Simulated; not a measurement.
Species: the radon ion Rn78+. Configuration: [He] 2s2 2p4.

Calculated with a radial shooting solver on a logarithmic mesh with Libxc functionals: scalar-relativistic Kohn-Sham, LDA (Slater exchange, VWN5 correlation), spin-polarised, spherical densities, finite nucleus; open shells are filled with parallel spins first (spin-orbit coupling, left out, can overturn this in heavy ions); Fermi nuclear charge, rms radius 5.6915 fm.

Energy parts (eV):
total: -375728.28
kinetic: 456766.79
electron-nucleus: -847228.11
Hartree: 18169.50
exchange-correlation: -3436.47

Orbitals (lengths in bohr, moments of r in powers of bohr):
| orbital | occ. | eigenvalue (eV) | <r^4> | <r^2> |
|---|---|---|---|---|
| 1s up | 1 | -107156.8 | 2.766e-07 | 0.0003146 |
| 1s down | 1 | -107112.6 | 2.762e-07 | 0.0003144 |
| 2s up | 1 | -25840.52 | 0.00003536 | 0.004538 |
| 2s down | 1 | -25776.12 | 0.00003551 | 0.004547 |
| 2p up | 3 | -23220.85 | 0.00002907 | 0.003861 |
| 2p down | 1 | -23147.11 | 0.00002925 | 0.003872 |

The highest occupied level is 2p down at -23147 eV. For comparison, the ionisation energy in NIST's Atomic Spectra Database is 22600 eV (theoretical). In exact Kohn-Sham theory the highest level is minus the ionisation energy, but local and semilocal functionals leave it too shallow, through self-interaction and a potential that decays too fast; potentials with the right tail come closer. The density falls to 0.001 e/bohr^3 at r = 0.26 bohr.

Time and hardware: the run behind this needed 0.07 s on one thread (processor not recorded).
